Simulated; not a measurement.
BH₇NPSi, SMILES `B[SiH](N)P`. Total charge 0; spin multiplicity 1.

Z-matrix (Å, degrees):
```
B
P 1 2.479
Si 1 1.936 2 61.9
H 1 1.194 2 105.9 3 117.4
H 1 1.199 2 105.3 3 -114.0
H 2 1.419 1 89.8 3 -95.8
H 2 1.459 1 45.0 3 169.4
N 3 1.706 1 121.8 2 -110.7
H 3 1.480 1 124.3 2 95.4
H 8 1.006 3 122.2 1 160.6
H 8 1.006 3 120.3 1 8.8
```

Task: What are the harmonic wavenumbers in cm⁻¹ at PBE0-D4/def2-TZVP (finite differences of forces, unscaled)? (Best estimate.)

Result: The calculation gave: 138, 190, 198, 276, 303, 354, 376, 469, 559, 618, 680, 703, 762, 790, 886, 913, 937, 1046, 1113, 1578, 2171, 2253, 2422, 2567, 2670, 3612, 3710.

Task: Is this a minimum?

Result: Yes, all 27 modes are real.

Task: Give the ideal-gas thermochemistry at 298.15 K and 1 bar (rigid rotor, harmonic oscillator; point group C1, symmetry number 1).

Result: Zero-point energy 193.2 kJ/mol; H(298) − E = 215.1 kJ/mol; entropy 340.9 J/(mol·K), of which translation 165.1, rotation 110.1, vibration 65.7; G(298) − E = 113.4 kJ/mol.

Task: And at 400, 500, 600, 800 and 1000 K?

Result: 
| T (K) | H − E (kJ/mol) | S (J/mol/K) | G − E (kJ/mol) |
| --- | --- | --- | --- |
| 400 | 228.5 | 379.4 | 76.7 |
| 500 | 243.5 | 413.0 | 37.0 |
| 600 | 260.0 | 443.0 | -5.8 |
| 800 | 296.3 | 495.0 | -99.7 |
| 1000 | 335.9 | 539.1 | -203.3 |

Wall times of runs on this molecule (11 atoms): PBE0-D4/def2-TZVP relaxation, 61 s; PBE0-D4/def2-TZVP vibrational analysis, 3.5 min. They ran on 2 threads of Arm Neoverse V1. The hosts were shared, and the program was a development build.
